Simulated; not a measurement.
Reactions of C₂H₉BSi (`BCC[SiH3]`).

Gas-phase electronic energies from the program, PBE0-D4/def2-TZVP geometries. CBS: MP2 limit from def2 TZ/QZ plus the TZ coupled-cluster correction, frozen cores. This one scheme is used for every species. def2 core potentials past Kr. For Br, Ge, Te outer-core shells are correlated without core-valence functions, which leaves a few kJ/mol of doubt a bond. Scalar relativity is left out up to krypton. One conformer a species, not always the lowest. Close contacts that the SMILES don't draw, and that count in the energies: O···B 1.68 Å in `BCO`.

Task: Order these by ΔE at CCSD(T)/CBS, lowest first. (Best estimate.)
A. `BCC[SiH3]` + `CCN[SiH2]Cl` → `BN(CC)[SiH2]Cl` + `CC[SiH3]`
B. `BCC[SiH3]` + CH₃OH → `BCO` + `CC[SiH3]`
C. `BCC[SiH3]` + HBr → `BCCBr` + SiH₄
D. `BCC[SiH3]` + `[F][GeH3]` → `[BH2][GeH2][F]` + `CC[SiH3]`
E. `BCC[SiH3]` + `CNBN` → `BNBNC` + `CC[SiH3]`
F. `BCC[SiH3]` + `OB(O)O` → `OB(O)OC[SiH3]` + `BC`
G. `BCC[SiH3]` + H₂Te → `B[TeH]` + `CC[SiH3]`
H. `BCC[SiH3]` + `FCS` → `FCSC[SiH3]` + `BC`

Result: A (-139.3 kJ/mol), E (-123.3 kJ/mol), G (-83.2 kJ/mol), H (-10.8 kJ/mol), B (-2.8 kJ/mol), D (+7.3 kJ/mol), C (+34.3 kJ/mol), F (+70.5 kJ/mol).

Largest T1 diagnostic: 0.015, for `B[TeH]`.

Wall times of runs on species here: PBE0-D4/def2-TZVP vibrational analysis (14 runs), 1.5 s to 3 min each. They ran on 2 to 4 threads of various AMD EPYC, Arm Neoverse and Intel Xeon processors (where recorded). Some shared hosts; development build.
